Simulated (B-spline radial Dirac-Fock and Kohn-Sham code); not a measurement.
## Ra⁵⁷⁺: eigenvalues, ΔSCF and the reference

System: the Ra⁵⁷⁺ ion, 1s2 2s2 2p6 3s2 3p6 3d10 4s2 4p1.

The density-functional columns are spherical, spin-unpolarised Dirac-Kohn-Sham results without Breit or QED terms: −ε is minus the orbital energy of the initial state and ΔSCF the difference of two total energies. The reference in the last column comes from multi-electron Dirac-Fock with separately optimised hole states, Breit and Lamb-shift corrections added in first order. All numbers are from a radial atomic solver, in eV; a selection of levels is shown. The Kohn-Sham columns are given as differences from the reference. For the 1s level of heavy atoms much of the gap between ΔSCF and the reference is the Breit and QED part, -629.8 eV here; for other levels the error of the functional can be larger.

```tsv
level	LDA −ε − DF	LDA ΔSCF − DF	Dirac-Fock
K	-135.3	+623.5	107317.9
L1	-214.6	-38.7	22579.8
L2	-145.5	+73.1	21838.5
L3	-177.5	+4.2	18784.9
M1	-128.9	-55.5	7986.2
M2	-101.2	-23.3	7659.7
M3	-100.7	-30.0	6925.7
M4	-75.0	+6.4	6428.6
M5	-78.0	+1.0	6276.6
N1	-20.8	+16.5	3890.2
N2,3	-28.1	+8.1	3596.1
```

Values without a named source are computed, but for edge energies of neutral atoms, which are taken from tables.
